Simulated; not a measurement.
All-electron atom: neutral curium in [Rn] 5f7 7s2 7p1 (not the ground configuration). Method: scalar-relativistic Kohn-Sham, r2SCAN, spin-polarised, spherical densities, finite nucleus; open shells are filled with parallel spins first (spin-orbit coupling, left out, can overturn this in heavy ions); meta-GGA in the generalised Kohn-Sham scheme; Fermi nuclear charge, rms radius 5.8153 fm; computed with a radial shooting solver on a logarithmic mesh with Libxc functionals.

Radial electron density D(r) = 4 pi r^2 rho(r):

r (bohr),D(r) (e/bohr),spin D(r)
0.001661,50.34,-0.0000433
0.002306,70.90,-0.0000572
0.003201,95.03,-0.0000679
0.00448,119.6,-0.0000649
0.006219,136.7,-0.0000300
0.008633,140.1,0.0000576
0.01198,130.2,0.000192
0.01664,122.9,0.000245
0.02328,142.2,-0.000303
0.03232,180.4,-0.00251
0.04486,187.3,-0.00567
0.06227,155.8,0.00941
0.08645,164.5,0.136
0.12,183.3,0.586
0.1679,127.8,1.42
0.2331,127.0,1.73
0.3236,121.4,0.566
0.4492,58.38,0.182
0.6236,44.86,3.58
0.8657,31.03,6.86
1.211,16.49,5.61
1.682,8.543,2.35
2.334,2.833,0.531
3.241,1.167,0.212
4.499,0.6972,0.245
6.245,0.2481,0.152
8.739,0.03894,0.0328
12.13,0.002584,0.00249

D(r) has 4 maxima, at r = 0.00784, 0.0398, 0.112, 0.274 bohr, and minima at 0.0161, 0.0702, 0.195 bohr, inside which lie 1.82, 10.78, 30.14 electrons.

Cost: the calculation behind this needed 0.34 s on one thread (processor not recorded).
